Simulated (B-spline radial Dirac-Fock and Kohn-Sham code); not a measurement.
Widths and yields of inner-shell holes in No²⁺

System: No²⁺, configuration 1s2 2s2 2p6 3s2 3p6 3d10 4s2 4p6 4d10 4f14 5s2 5p6 5d10 5f14 6s2 6p6, inside a Watson sphere of charge -2 and radius 2.2 Å (a model of the Madelung potential; inside it an electron's potential energy is raised by 13.1 eV).

Method: independent-particle rates on relativistic LDA orbitals of the hole state (multipoles up to L = 3, Coulomb Auger matrix elements, transition energies from Dirac-Fock). Computed with a radial B-spline solver.

Partial widths are in eV. Coster-Kronig decay leaves a hole in the same principal shell; its rates are the weakest part of the model, often 1.5 to 2.5 times too large and more for N holes. Holes without an open Auger channel, or with an unreliable SCF state, are not listed.

```tsv
hole	radiative	Auger	Coster-Kronig	total	fluorescence yield	lifetime (fs)
K	137	2.53	0	139	0.982	0.00473
L1	4.22	2.39	11.2	17.8	0.236	0.0369
L2	7.09	3.16	2.62	12.9	0.551	0.0512
L3	5.78	5.16	0	10.9	0.528	0.0601
M1	0.223	1.91	19.5	21.7	0.0103	0.0304
M2	0.230	1.99	14.8	17.0	0.0135	0.0388
M3	0.260	3.06	9.25	12.6	0.0207	0.0524
M4	0.366	4.26	0.517	5.14	0.0712	0.128
M5	0.333	4.61	0	4.94	0.0673	0.133
N1	0.0160	0.652	15.9	16.6	0.000969	0.0398
N2	0.0188	0.697	12.0	12.7	0.00148	0.0518
N3	0.0123	0.815	8.88	9.71	0.00127	0.0678
N4	0.00899	0.970	5.42	6.40	0.00141	0.103
N5	0.00701	1.11	5.90	7.01	0.00100	0.0938
N6	0.000306	0.999	0	0.999	0.000306	0.659
N7	0.000268	1.08	0	1.08	0.000248	0.610
```
